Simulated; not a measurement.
`CB([SiH3])Cl` + `F[CH2][AlH][O][SiH3]` → `CB(Cl)O[SiH3]` + `F[CH2][AlH][SiH3]`  (redistribution)

Isolated molecules relaxed with PBE0-D4/def2-TZVP; ΔE leaves out vibrations. CBS: MP2 limit from def2 TZ/QZ plus the TZ coupled-cluster correction, frozen cores. Functionals use def2-TZVPP. B3LYP here is the variant with VWN-RPA as its local correlation; programs differ in this. Each species was taken in one conformer, which may not be the lowest.

`CB([SiH3])Cl`:

Z-matrix (Å, degrees):
```
C
B 1 1.552
H 1 1.095 2 111.1
H 1 1.099 2 107.6 3 -114.2
H 1 1.091 2 114.7 3 125.2
Si 2 2.026 1 124.7 3 45.7
Cl 2 1.759 1 119.5 3 -134.8
H 6 1.490 2 108.9 1 -113.3
H 6 1.489 2 110.6 1 128.1
H 6 1.490 2 112.4 1 6.5
```

`F[CH2][AlH][O][SiH3]`:

Cartesian coordinates in Å:
```
F 1.549 1.034 -1.008
C 2.081 0.091 -0.122
Al 0.634 -0.876 0.819
O -0.956 -0.465 0.457
Si -2.142 0.357 -0.300
H 2.727 -0.584 -0.700
H 2.747 0.621 0.571
H 0.919 -2.006 1.884
H -2.044 1.809 0.002
H -2.054 0.160 -1.772
H -3.462 -0.141 0.170
```

`CB(Cl)O[SiH3]`:

```xyz
11

C     1.219    1.678    0.118
B     0.247    0.541   -0.315
Cl   -0.432    0.562   -1.972
O    -0.111   -0.464    0.501
Si   -1.115   -1.775    0.289
H     0.729    2.652    0.026
H     1.566    1.553    1.144
H     2.085    1.714   -0.549
H    -1.089   -2.509    1.574
H    -2.493   -1.317   -0.012
H    -0.605   -2.636   -0.803
```

`F[CH2][AlH][SiH3]`:

```xyz
10

F    -1.444   -0.114   -1.688
C    -1.824   -0.370   -0.365
Al   -0.289   -0.179    0.878
Si    1.902    0.439   -0.038
H    -2.644    0.316   -0.114
H    -2.257   -1.378   -0.332
H    -0.578   -0.443    2.421
H     2.955    0.551    1.010
H     2.357   -0.574   -1.032
H     1.823    1.751   -0.742
```

```tsv
level	ΔE (eV)
B3LYP	-0.02
MP2/def2-TZVPP	0.02
```

(1) What does CCSD(T)/CBS give? (An estimate is asked.)

Largest T1 diagnostic among the species: 0.012.

## Answers

(1) The calculation gave: -0.02 eV. The listed levels differ from it by 0.00, 0.04 eV.

CCSD(T)/CBS has its own doubt, a few kJ/mol and more with outer-core shells, so smaller differences from it don't rank the levels.

Wall-clock times of runs on species here (10 to 11 atoms): PBE0-D4/def2-TZVPP single point (4 runs), 3.4 to 6.5 s each; PBE0-D4/def2-TZVP relaxation (4 runs), 36 s to 4.2 min each; CCSD(T)/def2-TZVPP single point (4 runs), 2 to 3 min each; PBE0-D4/def2-TZVP vibrational analysis (3 runs), 2.5 to 7.9 min each. They ran on 2 to 4 threads of Arm Neoverse V1 (where recorded). Some hosts were shared with other jobs. The program was a development build.
